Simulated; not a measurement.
Born–Oppenheimer molecular dynamics of ClH3Sn (5 atoms, charge 0, multiplicity 1). It starts from a relaxed structure.

These are results of an electronic-structure code, RKS PBE0/def2-SVPD, not measurements.

```yaml
ensemble: NVE (velocity Verlet)
time_step: 0.5 fs
steps_asked: 300
starting_velocities_drawn_for: 300 K
seed: 864600
```

Frames 1 fs apart, positions in Å, forces in eV/Å.

Velocities at 10 fs (Å/ps):

```
Sn 0.03 0.13 -0.05
Cl -0.01 -0.61 0.24
H -2.59 -3.82 0.46
H -5.29 6.39 -20.91
H 4.93 3.98 17.39
```

```xyz
5
Properties=species:S:1:pos:R:3:forces:R:3 time_fs=10 energy_less_start_eV=0.070 T=120
Sn 0.000 0.003 -0.068 -0.18 0.20 -0.18
Cl 0.000 -0.009 2.310 0.01 0.27 0.00
H 1.636 -0.019 -0.538 0.07 -0.02 0.02
H -0.791 1.393 -0.774 0.16 -0.41 0.42
H -0.815 -1.470 -0.288 -0.06 -0.04 -0.25
5
Properties=species:S:1:pos:R:3:forces:R:3 time_fs=11 energy_less_start_eV=0.087 T=77
Sn 0.000 0.004 -0.068 -0.22 0.37 -0.22
Cl 0.000 -0.009 2.310 0.02 0.29 0.00
H 1.633 -0.023 -0.537 0.10 -0.01 0.01
H -0.796 1.397 -0.793 0.23 -0.52 0.49
H -0.810 -1.466 -0.272 -0.12 -0.13 -0.28
5
Properties=species:S:1:pos:R:3:forces:R:3 time_fs=12 energy_less_start_eV=0.099 T=45
Sn 0.000 0.004 -0.068 -0.23 0.47 -0.24
Cl 0.000 -0.010 2.310 0.02 0.30 0.00
H 1.632 -0.027 -0.536 0.12 -0.01 0.00
H -0.798 1.397 -0.807 0.26 -0.57 0.53
H -0.807 -1.464 -0.258 -0.17 -0.20 -0.30
5
Properties=species:S:1:pos:R:3:forces:R:3 time_fs=13 energy_less_start_eV=0.104 T=32
Sn 0.000 0.004 -0.068 -0.21 0.47 -0.23
Cl 0.000 -0.010 2.310 0.02 0.32 0.01
H 1.632 -0.031 -0.536 0.12 0.00 0.00
H -0.798 1.391 -0.816 0.26 -0.55 0.54
H -0.805 -1.463 -0.248 -0.19 -0.23 -0.31
5
Properties=species:S:1:pos:R:3:forces:R:3 time_fs=14 energy_less_start_eV=0.102 T=38
Sn 0.000 0.004 -0.068 -0.16 0.37 -0.20
Cl 0.000 -0.011 2.311 0.02 0.32 0.01
H 1.633 -0.035 -0.535 0.11 0.00 0.01
H -0.795 1.379 -0.820 0.21 -0.47 0.50
H -0.805 -1.464 -0.240 -0.18 -0.22 -0.32
5
Properties=species:S:1:pos:R:3:forces:R:3 time_fs=15 energy_less_start_eV=0.095 T=56
Sn 0.000 0.004 -0.068 -0.09 0.17 -0.14
Cl 0.000 -0.011 2.311 0.02 0.33 0.00
H 1.635 -0.040 -0.534 0.08 0.00 0.01
H -0.791 1.364 -0.819 0.14 -0.32 0.44
H -0.806 -1.468 -0.235 -0.15 -0.18 -0.32
5
Properties=species:S:1:pos:R:3:forces:R:3 time_fs=16 energy_less_start_eV=0.087 T=75
Sn 0.000 0.005 -0.068 0.01 -0.11 -0.05
Cl 0.000 -0.011 2.311 0.02 0.33 0.00
H 1.638 -0.044 -0.533 0.05 0.00 0.02
H -0.785 1.345 -0.814 0.03 -0.12 0.34
H -0.810 -1.474 -0.234 -0.10 -0.10 -0.31
5
Properties=species:S:1:pos:R:3:forces:R:3 time_fs=17 energy_less_start_eV=0.084 T=83
Sn 0.000 0.005 -0.069 0.12 -0.45 0.05
Cl 0.000 -0.011 2.311 0.02 0.34 -0.01
H 1.641 -0.048 -0.532 0.00 0.00 0.03
H -0.778 1.325 -0.806 -0.11 0.12 0.21
H -0.814 -1.480 -0.235 -0.04 -0.01 -0.29
5
Properties=species:S:1:pos:R:3:forces:R:3 time_fs=18 energy_less_start_eV=0.087 T=75
Sn 0.000 0.005 -0.069 0.25 -0.80 0.17
Cl 0.000 -0.011 2.312 0.02 0.33 -0.01
H 1.645 -0.052 -0.531 -0.04 0.00 0.04
H -0.773 1.306 -0.796 -0.25 0.38 0.08
H -0.818 -1.486 -0.239 0.02 0.09 -0.27
5
Properties=species:S:1:pos:R:3:forces:R:3 time_fs=19 energy_less_start_eV=0.095 T=55
Sn 0.000 0.005 -0.069 0.36 -1.11 0.27
Cl 0.000 -0.011 2.312 0.01 0.33 -0.02
H 1.647 -0.056 -0.529 -0.07 0.01 0.05
H -0.770 1.291 -0.785 -0.38 0.61 -0.05
H -0.822 -1.492 -0.246 0.08 0.17 -0.25
5
Properties=species:S:1:pos:R:3:forces:R:3 time_fs=20 energy_less_start_eV=0.101 T=40
Sn 0.000 0.005 -0.069 0.43 -1.33 0.34
Cl 0.000 -0.011 2.312 0.01 0.32 -0.03
H 1.650 -0.060 -0.527 -0.10 0.01 0.05
H -0.771 1.282 -0.774 -0.46 0.76 -0.13
H -0.826 -1.496 -0.255 0.12 0.24 -0.23
5
Properties=species:S:1:pos:R:3:forces:R:3 time_fs=21 energy_less_start_eV=0.100 T=43
Sn 0.000 0.005 -0.069 0.43 -1.41 0.36
Cl 0.000 -0.010 2.312 0.01 0.31 -0.04
H 1.651 -0.064 -0.524 -0.11 0.02 0.05
H -0.776 1.280 -0.765 -0.48 0.81 -0.16
H -0.828 -1.497 -0.266 0.15 0.28 -0.21
```

Of the whole run (150 fs, mean temperature of the second half 148 K): The conserved energy stayed within 0.062 meV per atom of its start (net change 0.043 meV per atom), so the integration is sound. Over the second half the temperature averaged 0.49 of the 300 K drawn at the start: a run that starts near a minimum puts about half its kinetic energy into the potential. A run of 0.15 ps of so small a system gives no equilibrium averages.

Run time: 18 min on 1 thread of Arm Neoverse V1, with other jobs on the host, peak memory 0.16 GiB.
